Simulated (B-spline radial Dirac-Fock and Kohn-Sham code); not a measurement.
## Rn⁺: non-radiative channels of the M5 vacancy

System: the Rn⁺ ion in the configuration [Xe] 4f14 5d10 6s2 6p5.

Input file task.json (cfg lists n, l and occupation; rrms is the nuclear radius in fm):

```json
{"items": [{
  "Z": 86,
  "q": 1,
  "cfg": [[1, 0, 2], [2, 0, 2], [2, 1, 6], [3, 0, 2], [3, 1, 6], [3, 2, 10], [4, 0, 2], [4, 1, 6], [4, 2, 10], [4, 3, 14], [5, 0, 2], [5, 1, 6], [5, 2, 10], [6, 0, 2], [6, 1, 5]],
  "A": 222,
  "rrms": 5.6915,
  "do": ["binding", "quiet", "decay"],
  "holes": ["K", "L1", "L2", "L3", "M1", "M2", "M3", "M4", "M5", "N1", "N2", "N3", "N4", "N5", "N6", "N7"]
}]}
```

Command: `python xray_run.py task.json out`

Calculated with an atomic code on a B-spline grid, using independent-particle rates on relativistic LDA orbitals of the hole state (multipoles up to L = 3, Coulomb Auger matrix elements, transition energies from Dirac-Fock). Kinetic energies are configuration averages from the vacuum level; the two-hole energies are estimated from single-hole states.

```tsv
transition	kinetic energy (eV)	width (meV)	share (%)
M5-N2N3	1083.5	15.6	0.5
M5-N1N5	1202.1	103	3.5
M5-N2N5	1344.5	106	3.6
M5-N3N5	1506.0	157	5.3
M5-N1N7	1513.4	50.2	1.7
M5-N2N7	1656.6	28.4	1.0
M5-N4N5	1735.2	223	7.5
M5-N5N5	1765.4	247	8.3
M5-N3O5	2010.0	16.8	0.6
M5-N4N7	2047.7	127	4.3
M5-N5N6	2070.5	198	6.7
M5-N5N7	2079.6	320	10.8
M5-N5O1	2095.4	20.6	0.7
M5-N5O2	2150.2	21.6	0.7
M5-N5O3	–	32.3	1.1
M5-N4O5	2242.4	24.1	0.8
M5-N5O4	2266.8	34.0	1.1
M5-N5O5	2271.9	64.6	2.2
M5-N6N6	2376.7	16.8	0.6
M5-N6N7	2382.6	534	18.0
M5-N7N7	2390.3	366	12.3
M5-N6O5	2577.5	20.3	0.7
M5-N7O4	2579.5	18.3	0.6
M5-N7O5	2584.4	38.9	1.3
```

A dash stands for an energy that rests on an unreliable hole state.

The listed channels hold 94 % of the non-radiative rate. Summed by principal shells, of 2.96 eV in all: MNN 87.0 %, MNO 11.9 %, MOO 0.6 %, MNP 0.5 %.
